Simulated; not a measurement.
Calculated with an electronic-structure code (gas phase, PBE0-D4/def2-TZVP geometries, no zero-point term in ΔE). CBS: MP2 limit from def2 TZ/QZ plus the TZ coupled-cluster correction, frozen cores. Functionals use def2-TZVPP. For Br outer-core shells are correlated without core-valence functions, which leaves a few kJ/mol of doubt a bond. Scalar relativity is left out up to krypton. Each species was taken in one conformer, which may not be the lowest.

Reaction (redistribution): `[NH2][Al]([OH])[Br]` + `C1[SiH2]S1` → `[NH2][AlH][Br]` + `OC1[SiH2]S1`

**Question.** Is it downhill or uphill in electronic energy at CCSD(T)/CBS, and by how much? (Best estimate.)

**Answer.** The calculation gave: Uphill: ΔE = +219.7 kJ/mol.

**Question.** What do these levels give: revPBE, r2SCAN0, LC-ωPBE, MP2/def2-SVP, CCSD/def2-TZVPP, MP2/CBS(def2)? (Best estimate.)

**Answer.** The program gave: revPBE 196.1, r2SCAN0 217.0, LC-ωPBE 214.8, MP2/def2-SVP 205.2, CCSD/def2-TZVPP 220.8, MP2/CBS(def2) 229.1 kJ/mol.

**Question.** What do rigid-rotor, harmonic-oscillator terms from PBE0-D4/def2-TZVP frequencies (298.15 K, 1 bar) make of the CCSD(T)/CBS value? (Best estimate.)

**Answer.** Computed: ΔZPE = -5.3 kJ/mol, ΔH = +213.5 kJ/mol, ΔS = -7 J/(mol·K), ΔG = +215.5 kJ/mol.

Largest T1 diagnostic among the species: 0.013.

From PBE to PBE0 (25 % exact exchange), in def2-TZVPP and without D4, ΔE moves by +9.3 kJ/mol. Leaving LDA and LC-ωPBE aside and taking each functional with its dispersion term where it has one, the values, not all of them listed here, spread over 24.6 kJ/mol, from revPBE-D4 to BHLYP-D4. LDA lies −4.5 kJ/mol from PBE without D4. At CCSD(T), def2-SVP lies −24.9 kJ/mol from the extrapolated value and def2-TZVPP −2.0 kJ/mol.

Wall-clock times of runs on species here (6 to 8 atoms): revPBE-D4/def2-TZVPP single point (4 runs), 1.8 to 2.5 s each; PBE-D4/def2-TZVPP single point (4 runs), 2.2 to 3.6 s each; PBE0-D4/def2-TZVPP single point (4 runs), 2.8 to 3.4 s each; BHLYP-D4/def2-TZVPP single point (4 runs), 2.9 to 4.2 s each; PBE0-D4/def2-TZVP relaxation (4 runs), 17 to 35 s each; PBE0-D4/def2-TZVP vibrational analysis (4 runs), 80 s to 2 min each. They ran on 2 threads of AMD EPYC 7R43 or Arm Neoverse V1 (where recorded). Some hosts were shared, and the program was a development build.
